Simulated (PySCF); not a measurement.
Members of one series of related molecules.

All values: PBE0/pcSseg-1 (PySCF) at GFN2-xTB geometries, gas phase, one conformer each.

**Question.** Rank by HOMO–LUMO gap, highest first.
A. `C#C[C@@H]1CCCC[C@@H]1F`
B. `C#C[Si@@H]1CCCC[C@@H]1Cl`
C. `C#C[SiH2][C@@H]1CCCC[C@H]1Cl`
D. `C#C[C@@H]1CC[SiH2]C[C@H]1Cl`

**Answer.** A (8.68 eV), D (8.24 eV), C (7.88 eV), B (7.57 eV).

**Question.** Rank by the lowest Hirshfeld charge on any atom, lowest value first.
A. `C#C[C@@H]1CCCC[C@@H]1F`
B. `[SiH2]1CC[C@@H](Cl)[C@H](C#C)C1`
C. `C(#C)[SiH2][C@H]1[C@@H](CCCC1)Cl`

**Answer.** B (-0.167 e), C (-0.151 e), A (-0.119 e).

**Question.** Rank by the highest IAO charge on any atom, highest value first.
A. `C#C[Si@@H]1CCCC[C@@H]1Cl`
B. `C#C[C@@H]1CCCC[C@@H]1F`
C. `C#C[C@@H]1C[SiH2]CC[C@H]1Cl`

**Answer.** A (+0.914 e), C (+0.749 e), B (+0.200 e).

All values together:

| SMILES | formula | μ (D) | HOMO (eV) | LUMO (eV) | lowest IAO charge (e) | highest IAO charge (e) | lowest Hirshfeld charge (e) | highest Hirshfeld charge (e) |
| --- | --- | --- | --- | --- | --- | --- | --- | --- |
| C#C[SiH2][C@@H]1CCCC[C@H]1Cl | C8H13ClSi | 1.80 | -8.03 | -0.15 | -0.373 (C) | +0.754 (Si) | -0.151 (C) | +0.359 (Si) |
| C#C[C@@H]1CCCC[C@@H]1F | C8H11F | 2.24 | -7.77 | 0.91 | -0.330 (F) | +0.200 (H) | -0.119 (F) | +0.091 (H) |
| C#C[Si@@H]1CCCC[C@@H]1Cl | C7H11ClSi | 2.57 | -7.60 | -0.02 | -0.542 (C) | +0.914 (Si) | -0.158 (C) | +0.373 (Si) |
| C#C[C@@H]1CC[SiH2]C[C@H]1Cl | C7H11ClSi | 1.67 | -7.85 | 0.38 | -0.548 (C) | +0.746 (Si) | -0.171 (C) | +0.329 (Si) |
| C#C[C@@H]1C[SiH2]CC[C@H]1Cl | C7H11ClSi | 1.46 | -7.86 | 0.36 | -0.544 (C) | +0.749 (Si) | -0.167 (C) | +0.334 (Si) |

Conformers: `[CH:1]#[C:2][SiH2:3][C@@H:4]1[CH2:5][CH2:6][CH2:7][CH2:8][C@H:9]1[Cl:10]` with C2–Si3–C4–C5 -62°, Si3–C4–C5–C6 -71°, C4–C5–C6–C7 -57°, C5–C6–C7–C8 57°, C6–C7–C8–C9 -56°; `[CH:1]#[C:2][C@@H:3]1[CH2:4][CH2:5][CH2:6][CH2:7][C@@H:8]1[F:9]` with C2–C3–C4–C5 -64°, C3–C4–C5–C6 -58°, C4–C5–C6–C7 57°, C5–C6–C7–C8 -58°; `[CH:1]#[C:2][Si@@H:3]1[CH2:4][CH2:5][CH2:6][CH2:7][C@@H:8]1[Cl:9]` with C2–Si3–C4–C5 -69°, Si3–C4–C5–C6 -57°, C4–C5–C6–C7 69°, C5–C6–C7–C8 -70°; `[CH:1]#[C:2][C@@H:3]1[CH2:4][CH2:5][SiH2:6][CH2:7][C@H:8]1[Cl:9]` with C2–C3–C4–C5 -59°, C3–C4–C5–Si6 -58°, C4–C5–Si6–C7 47°, C5–Si6–C7–C8 -46°; `[CH:1]#[C:2][C@@H:3]1[CH2:4][SiH2:5][CH2:6][CH2:7][C@H:8]1[Cl:9]` with C2–C3–C4–Si5 -68°, C3–C4–Si5–C6 -45°, C4–Si5–C6–C7 46°, Si5–C6–C7–C8 -57°.

Timing: 5 timed runs behind this (PBE0/pcSseg-1 NMR shielding; inputs of 20 to 23 atoms) needed 88 s to 2.1 min of wall time each (median 89 s), on one thread of Arm Neoverse N1. The hosts were shared with other jobs, which can slow a run.
